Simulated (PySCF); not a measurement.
Al(F)2(OH)(AsH3) (AlAsF2H4O), SMILES [AsH3].[OH][Al]([F])[F] (of its parts, which are bonded in the computed structure), neutral, multiplicity 1.

Coordinates come from a ωB97X-D3(BJ)/def2-SVP optimisation. A frequency run showed that this geometry is not a minimum. The structure was generated by enumeration; whether it is a known compound was not checked. Other conformers were not sampled.

Two levels are set side by side: PBE/def2-TZVP (PySCF) and HF/def2-TZVP (PySCF). Same geometry, gas phase. Differences are taken from unrounded values.

| quantity | PBE |
|---|---|
| orbital gap (eV) | 5.75 |
| highest occupied level (eV) | -7.01 |
| lowest empty level (eV) | -1.26 |
| dipole moment (D) | 4.17 |
| mean polarisability (bohr³) | 56.9 |

**Question.** These are the PBE values. What does HF give? (The exact figures need the calculation; the answer reports its results.)

**Answer.** 
| quantity | HF | PBE minus HF |
|---|---|---|
| orbital gap (eV) | 15.22 | -9.47 |
| highest occupied level (eV) | -12.48 | 5.47 |
| lowest empty level (eV) | 2.73 | -4.00 |
| dipole moment (D) | 4.30 | -0.13 |
| mean polarisability (bohr³) | 48.0 | 9.0 |

Without exact exchange PBE keeps part of each electron's self-repulsion, which lifts occupied levels and narrows the gap. PBE's more diffuse valence density responds more strongly to a field. Differences between two approximate levels are no errors against the true value.

Rough cost on one machine, each run with all the roots and properties that it gave: HF against PBE about 1/3.
